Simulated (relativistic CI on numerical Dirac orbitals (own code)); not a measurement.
**Calculated levels, Po XXXIV**

Computed by Dirac-Coulomb-Breit CI, separate exchange-only KLI orbitals for each configuration, model QED (radiative potential, 1s self-energy scaled to tabulated hydrogen-like ionisation energies), unscaled Slater integrals (own radial code, finite nucleus).

CI space (outside the closed core [Ar] 3d10 4p6 4d10): 4s²4f⁵, 4s²4f⁴5s, 4s²4f⁴5p, 4s²4f³5s², 4s²4f³5s5p, 4s²4f³5p², 4s4f⁶, 4s²4f⁴6s. Levels of other configurations are missing.

```csv
No.,Configuration,Term,J,E (cm⁻¹),%,Landé g,jj configuration (%)
41,4s²4f⁵,⁴L°,13/2,171914.3,25,1.049,4f5/2^2 4f7/2^3 (52)
42,4s²4f⁵,²I°,11/2,173053.7,29,1.038,4f5/2^3 4f7/2^2 (41)
43,4s²4f⁵,⁴G°,5/2,174653.5,37,1.056,4f5/2^3 4f7/2^2 (63)
44,4s²4f⁵,⁴G°,7/2,176707.7,52,1.007,4f5/2^3 4f7/2^2 (59)
45,4s²4f⁵,⁴F°,7/2,182127.7,35,1.069,4f5/2^2 4f7/2^3 (46)
46,4s²4f⁵,²P°,3/2,182262.8,29,1.397,4f5/2^3 4f7/2^2 (76)
47,4s²4f⁵,²H°,11/2,182584.7,41,1.081,4f5/2^3 4f7/2^2 (56)
48,4s²4f⁵,²K°,15/2,183719.8,37,1.069,4f5/2^3 4f7/2^2 (76)
49,4s²4f⁵,⁴F°,9/2,185642.2,35,1.072,4f5/2^3 4f7/2^2 (54)
50,4s²4f⁵,⁴K°,17/2,185811.0,54,1.091,4f5/2^2 4f7/2^3 (95)
51,4s²4f⁵,⁶P°,7/2,186807.1,42,1.420,4f5/2^3 4f7/2^2 (46)
52,4s²4f⁵,⁴G°,5/2,189669.2,38,0.931,4f5/2^2 4f7/2^3 (49)
53,4s²4f⁵,⁴D°,3/2,190199.3,42,1.208,4f5/2^2 4f7/2^3 (59)
54,4s²4f⁵,⁴M°,19/2,194641.5,45,1.047,4f5/2^2 4f7/2^3 (87)
55,4s²4f⁵,⁴F°,5/2,195023.3,30,1.007,4f5/2^3 4f7/2^2 (60)
56,4s²4f⁵,⁴G°,9/2,195766.9,41,1.056,4f5/2^2 4f7/2^3 (51)
57,4s²4f⁵,⁴K°,15/2,196577.8,55,1.049,4f5/2^2 4f7/2^3 (96)
58,4s²4f⁵,⁴I°,11/2,197719.0,29,1.060,4f5/2^3 4f7/2^2 (64)
59,4s²4f⁵,⁴P°,1/2,198752.1,72,1.885,4f5/2^2 4f7/2^3 (80)
60,4s²4f⁵,²I°,13/2,201653.9,29,1.060,4f5/2^3 4f7/2^2 (74)
61,4s²4f⁵,²O°,21/2,203265.8,52,1.040,4f5/2^2 4f7/2^3 (80)
62,4s²4f⁵,²G°,9/2,204134.5,28,1.058,4f5/2^2 4f7/2^3 (61)
63,4s²4f⁵,⁴L°,19/2,204207.9,52,1.057,4f5/2^2 4f7/2^3 (94)
64,4s²4f⁵,⁴G°,7/2,206000.2,25,1.062,4f5/2^2 4f7/2^3 (43)
65,4s²4f⁵,⁴F°,9/2,208214.8,32,1.095,4f5/2^2 4f7/2^3 (60)
66,4s²4f⁵,⁴G°,11/2,210003.3,35,1.090,4f5/2^2 4f7/2^3 (46)
67,4s²4f⁵,²M°,17/2,211943.8,52,1.007,4f5/2^2 4f7/2^3 (91)
68,4s²4f⁵,⁴F°,7/2,212467.0,47,1.221,4f5/2^2 4f7/2^3 (61)
69,4s²4f⁵,⁴H°,13/2,214449.2,41,1.080,4f5/2^2 4f7/2^3 (73)
70,4s²4f⁵,²F°,5/2,216695.0,27,1.031,4f5/2^2 4f7/2^3 (61)
71,4s²4f⁵,⁴K°,11/2,221928.1,26,1.039,4f5/2^2 4f7/2^3 (58)
72,4s²4f⁵,⁴H°,7/2,224514.3,49,0.880,4f5/2^2 4f7/2^3 (40)
73,4s²4f⁵,⁴F°,3/2,224975.1,34,1.165,4f5/2^2 4f7/2^3 (62)
74,4s²4f⁵,⁴P°,5/2,225165.9,38,1.393,4f5/2^2 4f7/2^3 (76)
75,4s²4f⁵,⁴I°,15/2,225657.4,39,1.073,4f5/2^2 4f7/2^3 (57)
76,4s²4f⁵,⁴P°,1/2,227838.8,46,1.328,4f5/2^3 4f7/2^2 (81)
77,4s²4f⁵,⁴I°,13/2,227977.2,39,1.048,4f5/2^2 4f7/2^3 (67)
78,4s²4f⁵,⁴H°,11/2,228178.2,24,1.052,4f5/2^2 4f7/2^3 (66)
79,4s²4f⁵,²O°,23/2,230175.3,100,1.039,4f5/2^2 4f7/2^3 (100)
80,4s²4f⁵,⁴G°,9/2,231551.9,43,1.075,4f5/2^2 4f7/2^3 (50)
81,4s²4f⁵,²G°,7/2,237352.1,42,1.020,4f5/2^2 4f7/2^3 (84)
82,4s²4f⁵,⁴K°,17/2,238195.2,43,1.094,4f5/2^3 4f7/2^2 (43)
83,4s²4f⁵,⁴I°,15/2,239347.6,44,1.083,4f5/2^2 4f7/2^3 (44)
84,4s²4f⁵,⁴G°,5/2,239840.1,38,1.099,4f5/2^2 4f7/2^3 (64)
85,4s²4f⁵,²D°,3/2,240312.7,51,1.182,4f5/2^2 4f7/2^3 (76)
```

Energies count from the lowest computed level; ° marks odd parity. Filled j subshells are mostly left out of the jj labels.

The mean weight of the leading LS term, summed over parents, in these 45 levels is 41 %, and that of the leading jj configuration (from the same eigenvectors) 65 %, so the LS labels are nominal.

At this charge energies of transitions that change n are usually good to better than 1 %, and those within a shell (Δn = 0) to a few per cent. Terms inside the open d or f shell come out too wide with unscaled integrals, by 10 to 20 % near the neutral atom and by less at high charge.

LS names give the leading component of a level, which can be under half, so a name can repeat, a term be missing and a line seem to break the LS rules.

Time and hardware: the calculation behind this needed 0.99 s of wall time on one thread (processor not recorded).
